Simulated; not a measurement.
Reaction (isomerisation): `B[SiH2]N=C` → `B[SiH2]C=N`

Computed with an electronic-structure code on PBE0-D4/def2-TZVP structures; ΔE is electronic, products minus reactants. CBS: MP2 limit from def2 TZ/QZ plus the TZ coupled-cluster correction, frozen cores. Functionals use def2-TZVPP. Each species was taken in one conformer, which may not be the lowest.

| level | ΔE (kJ/mol) |
| --- | --- |
| revPBE-D4 | 35.3 |
| BHLYP-D4 | 50.7 |
| ωB97X-V | 44.2 |
| SCS-MP2/def2-QZVPP | 48.9 |

What does CCSD(T)/CBS give? (An estimate is asked.)

Computed: +43.4 kJ/mol. The listed levels differ from it by -8.1, 7.3, 0.8, 5.5 kJ/mol.

Largest T1 diagnostic among the species: 0.014.

From r2SCAN to r2SCAN0 (25 % exact exchange), in def2-TZVPP and without D4, ΔE moves by +3.3 kJ/mol. At CCSD(T), def2-SVP lies −3.5 kJ/mol from the extrapolated value and def2-TZVPP −0.2 kJ/mol.

CCSD(T)/CBS has its own doubt, a few kJ/mol and more with outer-core shells, so smaller differences from it don't rank the levels.

Wall times of runs on species here (10 atoms): revPBE-D4/def2-TZVPP single point (2 runs), 2 to 2.1 s each; PBE0-D4/def2-TZVP vibrational analysis (2 runs), 1.8 to 2 min each. They ran on 2 threads of AMD EPYC 7B13 or Arm Neoverse V2. The hosts were shared, so the times are rough. The program was a development build.
